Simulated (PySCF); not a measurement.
**Finite-field polarisability of Cs⁺ (caesium, charge +1)**

[Xe], closed-shell 1S. Calculation: PySCF 2.14, in aug-cc-pwCVTZ-X2C with one added diffuse shell each of s, p, d, f type (12s11p9d5f, 125 functions); the spin-free X2C one-electron Hamiltonian (Gaussian nucleus). Frozen: [Kr] 4d10. Energy changes in a uniform field (μhartree):

```
axis  F (au)        HF       MP2      CCSD   CCSD(T)
   x  0.0036  -101.664  -103.264  -103.274  -103.523
   x  0.0072  -406.730  -413.134  -413.177  -414.171
```

(1) Derive α along x at CCSD(T) from the two fields.

(2) And the mean polarisability at each level?

The same two fields give the second hyperpolarisability, to two digits from the fit; its basis error is larger: HF 870, MP2 950, CCSD 950, CCSD(T) 960 au.

## Answers

(1) With ΔE = −αF²/2 − γF⁴/24, α = −(16 ΔE(F) − ΔE(2F))/(6F²) = 15.97 bohr³.

(2) HF 15.69, MP2 15.93, CCSD 15.94, CCSD(T) 15.97 bohr³.
